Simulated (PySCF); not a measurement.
Two species compared at the same levels of theory.

First species: C₅H₁₁FOSi.
Z-matrix (Å and degrees, GFN2-xTB geometry), rows numbered from 1:
```
C 
C   1  1.5250
C   2  1.5357  1  110.68
O   3  1.4079  2  113.38  1   176.11
C   4  1.4035  3  115.35  2    76.29
C   5  1.5277  4  115.10  3   -68.74
F   6  1.3906  5  109.25  4   -73.04
Si  2  1.9049  1  113.53  3  -122.21
H   1  1.0870  2  110.34  3  -178.08
H   1  1.0890  2  110.78  3   -57.97
H   1  1.0879  2  110.77  3    62.13
H   2  1.0952  1  108.35  3   116.50
H   3  1.0949  2  110.04  1    58.98
H   3  1.1020  2  110.03  1   -60.18
H   5  1.1024  4  110.29  3    53.33
H   5  1.0940  4  104.85  3   170.75
H   6  1.0954  5  108.56  4   172.94
H   8  1.4697  2  110.60  1    46.83
H   8  1.4602  2  113.39  1   -80.87
```

Second species: C8H8ClP.
SMILES: `ClC1=PC=CC(C2CC2)=C1`

Levels: PBE0/pcSseg-1 for HOMO energy, LUMO energy and HOMO–LUMO gap. Geometries: GFN2-xTB. Each species is one conformer at its optimised geometry, gas phase, non-relativistic unless stated; the electronic structure was computed with PySCF and density fitting.

Dipoles, sizes and rotational constants follow the conformer. The torsions of the flexible species, by atom-mapped SMILES:
- `[Cl:1][c:2]1[cH:3][c:4]([CH:5]2[CH2:6][CH2:7]2)[cH:8][cH:9][p:10]1`: C3–C4–C5–C6 -35°

The conformers of `C[C@@H]1COC[C@@H](F)[SiH2]1` aren't listed.

Values for the first species:

* HOMO energy: -7.39 eV
* LUMO energy: 0.73 eV
* HOMO–LUMO gap: 8.12 eV

Q: Estimate the same properties for the second species, and the change in each.

A: 
| property | first | second | second less first |
| --- | --- | --- | --- |
| HOMO energy | -7.39 eV | -6.79 eV | +0.60 eV |
| LUMO energy | 0.73 eV | -1.66 eV | -2.39 eV |
| HOMO–LUMO gap | 8.12 eV | 5.13 eV | -2.99 eV |

Of two timed runs behind this (PBE0/pcSseg-1 NMR shielding; inputs of 18 to 19 atoms), the shorter took 32 s of wall time and the longer 84 s, on one thread of Intel Xeon 6975P-C (where recorded). Some hosts were shared with other jobs.
